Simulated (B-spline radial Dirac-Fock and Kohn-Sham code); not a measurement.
# Auger decay of the 4p3/2 hole in Rn²⁺

System: Rn²⁺, configuration [Xe] 4f14 5d10 6s2 6p4.

Model: independent-particle rates on relativistic LDA orbitals of the hole state (multipoles up to L = 3, Coulomb Auger matrix elements, transition energies from Dirac-Fock). Program: an atomic code on a B-spline grid. Kinetic energies are configuration averages from the vacuum level; the two-hole energies are estimated from single-hole states.

```
transition  kinetic energy (eV)  width (meV)  share (%)
   N3-N5O2                48.78         1090       12.9
   N3-N4O3                    –          470        5.6
   N3-N5O3                    –         1300       15.4
   N3-N4O5                141.2          236        2.8
   N3-N5O4                165.6         1040       12.3
   N3-N5O5                170.7         1240       14.7
   N3-N5P1                202.1          173        2.0
   N3-N7O1                306.6          164        1.9
   N3-N6O3                    –          474        5.6
   N3-N7O3                    –          577        6.8
```

A dash stands for an energy that rests on an unreliable hole state.

Coster-Kronig rates are the weakest part of this model and often come out 1.5 to 2.5 times too large. The listed channels hold 80 % of the non-radiative rate. Summed by principal shells, of 8.45 eV in all: NNO 87.1 %, NNP 7.0 %, NOO 3.9 %, NNN 1.6 %, NOP 0.5 %.

Values without a named source are computed, but for edge energies of neutral atoms, which are taken from tables.
